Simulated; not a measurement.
Task: The mean radii <r> (bohr) of the occupied orbitals of an atom or ion are listed with their occupations. Calculated with a radial shooting solver on a logarithmic mesh with Libxc functionals: Dirac Kohn-Sham, PBE, spin-unpolarised, spherical densities, finite nucleus; Fermi nuclear charge, rms radius of each element as measured or else 0.836 A^(1/3) + 0.57 fm.

orbital  occ.      <r>
1s1/2       2  0.01456
2s1/2       2  0.05980
2p1/2       2  0.04863
2p3/2       4  0.05800
3s1/2       2   0.1462
3p1/2       2   0.1363

Name the element and its charge. Open shells, if any, fill j = l - 1/2 first.

Result: Z = 88, radium, charge +74: Ra74+ in [Ne] 3s2 3p2. The 1s radius gives Z: for a bare nucleus <r> = (2 gamma + 1)/(2Z) with gamma = sqrt(1 - (Z/c)^2), 0.01439 bohr for Z = 88, and screening makes it slightly larger (0.01456 here). The occupations add up to 14, and the charge is Z minus that.

The run behind this took 0.05 s of wall time on one thread (processor not recorded).
